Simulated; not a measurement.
Lv, 116 electrons, occupied as [Rn] 5f14 6d10 7s1.5 7p4.5 (fractional occupations, a model configuration). All-electron calculation, non-relativistic Kohn-Sham, PBE, spin-polarised, spherical densities, point nucleus; open shells are filled with parallel spins first (spin-orbit coupling, left out, can overturn this in heavy ions); relativity is left out, which matters for an element this heavy. Program: a radial shooting solver on a logarithmic mesh with Libxc functionals.

Normalised radial functions P(r) = r R(r), r in bohr:

```
   r/bohr * 6d up, o 7s up (the largest magnitude, 0.998, reaches the edge; | marks zero, & curves that meet)
 0.001558                             *o
 0.002146                             *o
 0.002955                             *o
  0.00407                             *o
 0.005604                             * o
 0.007718                             * o
  0.01063                             *o
  0.01464                             o*
  0.02016                            o|*
  0.02776                           o |  *
  0.03823                          o  |    *
  0.05264                            o|      *
   0.0725                             | o    *
  0.09984                             |   &
   0.1375                         *   |o
   0.1893                   *     o   |
   0.2607                        * o  |
   0.3591                             |    o   *
   0.4945                             |    o        *
    0.681                        o  * |
   0.9378       *           o         |
    1.291  *                          | o
    1.779           *                 |               o
    2.449                     *       |                   o
    3.373                           * |            o
    4.645                             *    o
    6.397                             *o
    8.809                             &
```

6d up: eigenvalue -34.280 eV, 3 radial nodes at r = 0.117, 0.291, 0.662 bohr, <r> = 1.36 bohr, 90 % of the charge inside 1.98 bohr. 7s up: eigenvalue -12.466 eV, 6 radial nodes at r = 0.0164, 0.0599, 0.144, 0.297, 0.589, 1.25 bohr, <r> = 2.58 bohr, 90 % of the charge inside 3.70 bohr.

The run behind this took 0.29 s of wall time on one thread (processor not recorded).
